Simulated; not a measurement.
Polarisabilities and homonuclear dispersion coefficients (atomic units). Level of theory: scalar-relativistic Kohn-Sham, PBE, spin-polarised, spherical densities, finite nucleus; Fermi nuclear charge, rms radius of each element as measured or else 0.836 A^(1/3) + 0.57 fm (a radial shooting solver on a logarithmic mesh with Libxc functionals). Response by self-consistent Sternheimer equations with the Hartree and adiabatic LDA kernel, the relativistic mass of each level held fixed and spin-orbit coupling left out. "Uncoupled" leaves out the induced potential. Quadrupole and octupole values are given only where no p, d or f shell is open.

species,configuration,alpha1 (bohr^3),"alpha1, uncoupled",alpha2 (bohr^5),alpha3 (bohr^7),C6,C8,recommended alpha1
Ar,[Ar],12.01,17.92,61.99,708.1,70.19,1900,11.083 +/- 0.007
K+,[Ar],5.721,8.830,18.15,123.6,24.51,429.5,-
Ca2+,[Ar],3.331,5.226,7.445,35.36,11.02,140.7,-
Sc3+,[Ar],2.154,3.411,3.624,12.94,5.701,56.17,-
Ti4+,[Ar],1.489,2.370,1.964,5.523,3.232,25.49,-
V5+,[Ar],1.079,1.721,1.147,2.622,1.957,12.68,-
Cr6+,[Ar],0.8094,1.293,0.7090,1.349,1.247,6.761,-
Mn7+,[Ar],0.6242,0.9974,0.4580,0.7381,0.8267,3.810,-
Fe8+,[Ar],0.4921,0.7860,0.3067,0.4249,0.5664,2.247,-

Recommended values: Schwerdtfeger and Nagle, table of static dipole polarisabilities (2023 update), measured or computed.

Time and hardware: 9 timed runs behind this needed 0.51 to 0.56 s of wall time each (median 0.51 s), on one thread (processor not recorded).
